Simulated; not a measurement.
PBE against PBE0 for SbBr2. Each level is taken at its own relaxed geometries (where no basis is named, def2-TZVP with def2 ECPs; DFT functionals carry a dispersion term only where D3 is named).

The structure compared is the lowest at PBE0 among those that both levels reach and that pass the checks made (modes over 15 cm⁻¹, clear bonding, no singlet with degenerate open orbitals and, where defined, T1 under 0.022 for singlets or 0.03 for open shells and <S²> within 0.1 of the pure value). Its geometry at PBE0:

```xyz
3

Sb     0.9126     0.4852     0.2785
Br    -0.8286     1.1658    -1.3729
Br    -0.0839    -1.6509     1.0944
```
Charge 0, spin multiplicity 2.

```tsv
quantity	PBE	r2SCAN	B3LYP (VWN5)	PBE0
mean Br–Sb bond of the doublet (Å)	…	2.503	2.526	2.494
highest mode of the doublet (cm⁻¹)	…	255	246	259
harmonic zero-point energy of the doublet (kcal/mol)	…	0.84	0.81	0.85
```

Question: Estimate the withheld PBE values from the levels shown.

Answer: 
- mean Br–Sb bond of the doublet (Å), PBE: 2.522
- highest mode of the doublet (cm⁻¹), PBE: 246
- harmonic zero-point energy of the doublet (kcal/mol), PBE: 0.80

PBE − PBE0: mean Br–Sb bond of the doublet (Å) +0.028; highest mode of the doublet (cm⁻¹) -14; harmonic zero-point energy of the doublet (kcal/mol) -0.05.

Open shells are unrestricted. Only some starts were tried; other isomers or loose complexes may lie lower. Multiplicity 4 is left out (borderline bonding at PBE0). Modes are matched by rank, not by symmetry. The multiplicity alone is fixed; the levels may sit in different spatial states. 

PBE0 is itself an approximate functional, so these are differences between two approximations. Differences are taken before rounding.
Like structures have the same bonds, angles within 12° and torsions within 30°; open shells and d-metal species must also agree within 0.045 Å and 12 % in the top mode, and such a diatomic may not be both longer by over 0.015 Å and stiffer by over 3 % at one level, to screen out the grossest mismatches of electronic state.
Spin–orbit coupling is left out, which matters for heavy atoms.
Bonds are judged by distance (1.2 times the sum of covalent radii, 1.32 for bridging hydrogen, 1.5 where pieces are held stiffly; atoms across a flat four-ring of two O, N, S or halogen bridges, and doubly bridged s-block atoms, are not joined).
